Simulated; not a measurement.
`OB([SiH3])N[SiH3]` and `CB(O)[SiH3]` differ in one atom or group.

PBE0-D4/def2-TZVP geometries, multiplicity 1. Each molecule was computed in one conformer, which needn't be the lowest.

```
                                      property  `OB([SiH3])N[SiH3]`
            HOMO energy (PBE0/def2-TZVPP) / eV                -8.02
size of the dipole moment (PBE/def2-TZVPP) / D                 0.24
         LUMO energy (ωB97M-V/def2-TZVPP) / eV                 1.64
            LUMO energy (PBE0/def2-TZVPP) / eV                -0.25
          HOMO–LUMO gap (PBE0/def2-TZVPP) / eV                 7.77
       HOMO–LUMO gap (ωB97M-V/def2-TZVPP) / eV                11.85
```

Task: Give the same properties after the change, and the shifts. (Best estimate.)

Result: The calculation gave: 
```json
{"property": "HOMO energy (PBE0/def2-TZVPP) / eV", "`CB(O)[SiH3]`": "-7.66", "shift": "0.36"}
{"property": "size of the dipole moment (PBE/def2-TZVPP) / D", "`CB(O)[SiH3]`": "0.54", "shift": "0.30"}
{"property": "LUMO energy (ωB97M-V/def2-TZVPP) / eV", "`CB(O)[SiH3]`": "1.24", "shift": "-0.40"}
{"property": "LUMO energy (PBE0/def2-TZVPP) / eV", "`CB(O)[SiH3]`": "-0.72", "shift": "-0.47"}
{"property": "HOMO–LUMO gap (PBE0/def2-TZVPP) / eV", "`CB(O)[SiH3]`": "6.95", "shift": "-0.82"}
{"property": "HOMO–LUMO gap (ωB97M-V/def2-TZVPP) / eV", "`CB(O)[SiH3]`": "11.07", "shift": "-0.78"}
```

With PBE0 the HOMO rises by 0.36 eV and the LUMO falls by 0.47 eV, so the gap narrows by about 0.83 eV. PBE moves the HOMO by 0.28 eV and ωB97M-V by 0.39 eV. Dipoles are sizes alone; their direction can turn.

Positive LUMOs are unbound, so they and the gaps depend on the basis.

Wall times of runs on species here (11 to 13 atoms): PBE0-D4/def2-TZVPP single point (2 runs), 3.8 s each on 2 to 4 threads; B97M-V/def2-TZVPP single point, 11 s on 2 threads; wB97M-V/def2-TZVPP single point (2 runs), 15 to 16 s each on 2 to 4 threads; PBE0-D4/def2-TZVP relaxation (2 runs), 63 s to 1.8 min each on 2 to 4 threads; PBE0-D4/def2-TZVP vibrational analysis, 3.1 min on 2 threads. They ran on Arm Neoverse V1 or Intel Xeon Platinum 8259CL. The hosts were shared, so the times are rough. The program was a development build.
